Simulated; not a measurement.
Gas-phase electronic energies from the program, PBE0-D4/def2-TZVP geometries. CBS: MP2 limit from def2 TZ/QZ plus the TZ coupled-cluster correction, frozen cores. This one scheme is used for every species. DFT in def2-TZVPP. B3LYP here is the variant with VWN-RPA as its local correlation; programs differ in this. Each species was taken in one conformer, which may not be the lowest.

Consider the formal exchange of groups at the Si–Si bond: `FCN[SiH2][SiH3]` + CH₄ → `C[SiH2]NCF` + SiH₄.

```csv
level,ΔE (kJ/mol)
PBE-D4,13.0
r2SCAN-D4,4.4
B3LYP-D4,2.8
PBE,11.6
B3LYP,0.5
HF/def2-TZVPP,-10.2
HF/def2-QZVPP,-10.9
CCSD/CBS(def2),-2.8
```

Problem. What does CCSD(T)/CBS give? (Best estimate.)

Solution. The program gave: -1.3 kJ/mol. The listed levels differ from it by 14.3, 5.7, 4.1, 12.9, 1.8, -8.9, -9.6, -1.5 kJ/mol.

Largest T1 diagnostic among the species: 0.012.

From PBE to PBE0 (25 % exact exchange), in def2-TZVPP and without D4, ΔE moves by −4.6 kJ/mol.

CCSD(T)/CBS has its own doubt, a few kJ/mol and more with outer-core shells, so smaller differences from it don't rank the levels.

Wall times of runs on species here (5 to 13 atoms): PBE-D4/def2-TZVPP single point (4 runs), 0.3 to 3.7 s each; CCSD(T)/def2-TZVPP single point (4 runs), 0.55 s to 5.8 min each. They ran on 2 to 4 threads of Arm Neoverse V1 (where recorded). Some hosts were shared with other jobs. The program was a development build.
